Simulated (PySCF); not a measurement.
CH6ClNO2Si. Atoms are numbered in the order given.

```xyz
12

N      2.0245    -0.4077    -1.3651
C      1.0039    -1.2074    -0.6747
Si    -0.1342    -0.2113     0.4260
O      0.8376     0.5583     1.5171
O     -1.3058    -1.0502     1.2471
Cl    -1.1105     1.1970    -0.7887
H      1.5724     0.3160    -1.9263
H      2.5909     0.0908    -0.6773
H      1.4987    -1.9813    -0.0614
H      0.4071    -1.7626    -1.4194
H      0.4132     1.1085     2.1863
H     -2.1725    -1.1295     0.8320
```

Geometry: B3LYP-D3(BJ)/def2-SVP. The structure was generated by enumeration, and PubChem lists no compound with its InChIKey, so it may never have been made. One conformer was computed; it need not be the lowest.

The numbers are results of PBE/def2-TZVP run with PySCF, not measurements.

ESP charges are fitted to the potential on shells at 1.4 to 2.0 van der Waals radii. Atomic charges (e):

```
atom  ESP fit  meta-Löwdin
----  -------  -----------
N1      -0.90        -0.49
C2       0.25        -0.38
Si3      0.38         1.23
O4      -0.58        -0.72
O5      -0.57        -0.73
Cl6     -0.21        -0.34
H7       0.34         0.22
H8       0.36         0.22
H9       0.07         0.14
H10      0.01         0.13
H11      0.44         0.36
H12      0.40         0.36
```

**Question.** Give the Mayer and Wiberg (Löwdin basis) orders of the bonds. (Estimate from the structure and the level; the computed values follow.)

**Answer.** 
```csv
bond,Mayer,Wiberg
N1–C2,1.05,1.47
C2–Si3,1.01,1.11
Si3–O4,1.27,1.69
Si3–O5,1.25,1.68
Si3–Cl6,1.10,1.70
N1–H7,0.93,0.95
N1–H8,0.94,0.95
C2–H9,0.92,0.85
C2–H10,0.93,0.86
O4–H11,0.88,1.01
O5–H12,0.87,1.01
```
